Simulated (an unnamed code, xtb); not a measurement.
**Two structures of C4H4BF3**

Structure a: a singlet given by its coordinates. Structure b: `BC#CCC(F)(F)F`, a singlet. Both are isolated molecules in the gas phase, relaxed with r2SCAN-D4/def2-SVP.

a (Å):

```yaml
atoms:
  - { symbol: C, position_ang: [-1.0290, -1.7594, 1.9928] }
  - { symbol: C, position_ang: [0.2389, -1.2253, 2.2745] }
  - { symbol: C, position_ang: [1.3435, -1.1707, 1.6725] }
  - { symbol: C, position_ang: [-2.1909, -0.8302, 1.7429] }
  - { symbol: B, position_ang: [0.0979, -2.0262, 0.7213] }
  - { symbol: F, position_ang: [-2.7855, -0.4849, 2.9009] }
  - { symbol: F, position_ang: [-3.1153, -1.4391, 0.9885] }
  - { symbol: F, position_ang: [-1.8220, 0.2987, 1.1286] }
  - { symbol: H, position_ang: [-0.1819, -1.3481, -0.2372] }
  - { symbol: H, position_ang: [0.3900, -3.1981, 0.6717] }
  - { symbol: H, position_ang: [-1.3299, -2.6649, 2.5344] }
  - { symbol: H, position_ang: [2.3862, -0.8995, 1.5906] }
```

Close contacts (Å): C1–C2 1.40, C1–C4 1.51, C1–B5 1.72, C2–C3 1.26, C2–B5 1.75, C3–B5 1.79, C4–F6 1.35, C4–F7 1.34, C4–F8 1.34, C1–H11 1.10, C3–H12 1.08, B5–H9 1.21, B5–H10 1.21.

b (Å):

```xyz
12

C     0.2381   -2.5464    0.8982
C    -0.1380   -1.5103    1.4390
C    -0.5766   -0.2875    2.0770
C    -2.0879   -0.1230    2.1359
B     0.6961   -3.8142    0.2369
F    -2.6645   -1.1143    2.8261
F    -2.3964    1.0354    2.7433
F    -2.6290   -0.1014    0.9121
H    -0.1136   -4.5968   -0.1964
H     1.8750   -4.0530    0.1375
H    -0.1676    0.5909    1.5478
H    -0.1964   -0.2349    3.1121
```

Question: Which of the two would you expect CCSD(T)/def2-SVP + ΔMP2/def2-TZVPP electronic energies to favour?

Answer: Structure b; the calculation gives E(b) − E(a) = −14.9 kcal/mol.

How the difference moves with the method:

```csv
level,geometry,E(b) − E(a) (kcal/mol),departure from the last row (kcal/mol),"job, with rough time for the two"
r2SCAN-D4/def2-SVP,r2SCAN-D4/def2-SVP,−10.8,+4.1,"optimisation, 5.3 min"
HF/def2-SVP,r2SCAN-D4/def2-SVP,−31.0,−16.1,part of the CCSD(T) run
MP2/def2-SVP,r2SCAN-D4/def2-SVP,−11.8,+3.1,part of the CCSD(T) run
CCSD(T)/def2-SVP,r2SCAN-D4/def2-SVP,−14.1,+0.8,single point
CCSD(T)/def2-SVP + ΔMP2/def2-TZVPP,r2SCAN-D4/def2-SVP,−14.9,,"single point, 4.2 min"
```

The levels shown agree on the order. The largest departure from CCSD(T)/def2-SVP + ΔMP2/def2-TZVPP is that of HF/def2-SVP, 16.1 kcal/mol. Levels run at GFN2-xTB geometries aren't shown. The last row adds to CCSD(T) the change of the MP2 difference between the two basis sets, here −0.8 kcal/mol.

With thermal terms from frequencies at re-optimised GFN2-xTB minima (ideal gas, soft modes damped towards free rotors, one conformer each, 298.15 K, 1 atm): on the last row, ΔE + ΔZPE = −14.4, ΔH = −14.4, ΔG = −14.7 kcal/mol.

The correlated steps freeze 8 core orbitals. Run with the unnamed code, xtb 6.7.1; the last row on 2 threads of AMD EPYC (Zen 3) on a shared host.

Wall time of the runs with 12 atoms in the input: unnamed code (10 runs), 1 s to 3.7 min each. They ran on 2 threads of AMD EPYC (Zen 3). The times give a sense of scale. The machines were shared with other jobs. The unnamed code was a development build.
